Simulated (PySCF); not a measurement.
Ionisation energy of Fm(58+) by level of theory

Fm(58+) [Kr] 4d6 (5D) → Fm(59+) [Kr] 4d5 (6S), as a difference of total energies. Computed with PySCF 2.14 in an even-tempered Gaussian basis (18 s from 8.9 bohr⁻², ratio 2.5; 14 p from 12 bohr⁻², ratio 2.5; 8 d from 12 bohr⁻², ratio 2.5; 4 f from 51 bohr⁻², ratio 2.7; 3 g from 76 bohr⁻², ratio 2.7), with scalar relativity by spin-free X2C-1e. Correlated levels: outer shells: [Ar] 3d10 frozen; virtual orbitals above 40 to 60 times the deepest correlated orbital energy dropped. The calculations carry no spin-orbit coupling.

```
                method  ionisation energy (eV)
                   UHF                  3755.6
                   LDA                  3759.4
                   PBE                  3759.6
                  PBE0                  3759.2
                r2SCAN                  3758.3
    MP2 (outer shells)                  3755.9
SCS-MP2 (outer shells)                  3756.1
```

Spin-orbit coupling is strong in these open shells (close to jj coupling). The scalar numbers leave it out and a first-order estimate fails, so it can dominate the gap to the real levels.

Breit and QED terms and the two-electron picture change are absent.

For comparison: 3730 ± 6 eV (theoretical estimate listed by NIST; NIST Atomic Spectra Database, ionization energies).
